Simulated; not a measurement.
## CH5AlFN: structure from calculated spectroscopic constants

These gas-phase data were calculated for one isomer of CH5AlFN at PBE0-D3(BJ)/def2-SVP (harmonic, unscaled wavenumbers; equilibrium rotational constants with average atomic masses):

- rotational constants: 11.77, 3.628, 2.823 GHz
- all wavenumbers above 1500 cm⁻¹: 3614, 3141, 3078, 3013, 2002

Candidates:

(1) `C[NH][AlH][F]`, a singlet
(2) `[F][Al@@H-]1[CH2][NH2+]1`, a singlet
(3) `[CH3][Al]([NH2])[F]`, a singlet

**Question.** Which candidate do the data belong to?

**Answer.** Candidate (1). The band at 2002 cm⁻¹ lies where the Al–H stretch is expected; (3) has no mode between 1700 and 2050 cm⁻¹. 1 mode lies between 3250 and 3800 cm⁻¹, one for each N–H bond, while (2) has 2.

The same quantities for all candidates:

|  | rotational constants (GHz) | wavenumbers above 1500 cm⁻¹ | E above the lowest, PBE0-D3(BJ)/def2-SVP (kcal/mol) |
| --- | --- | --- | --- |
| (1) | 11.77, 3.628, 2.823 | 3614, 3141, 3078, 3013, 2002 | 18.2 |
| (2) | 11.77, 3.908, 3.726 | 3639, 3544, 3207, 3123, 1970, 1573 | 33.2 |
| (3) | 6.287, 5.313, 2.932 | 3715, 3622, 3162, 3150, 3053, 1526 | 0.0 |

Harmonic stretches to hydrogen usually lie a few per cent above observed fundamentals. Each candidate is one conformer. Programs: an electronic-structure code.

Cost: 6 timed runs behind this (inputs of 9 atoms) took 31 s to 4.6 min of wall time each (median 2.7 min), on 2 threads of AMD EPYC (Zen 3). Launch command: `dft run input.yaml --threads 2 --pin off --max-ram 4350MiB --events-out events.jsonl --progress --plain --runs-dir runs`. The hosts were shared, and the program was a development build.
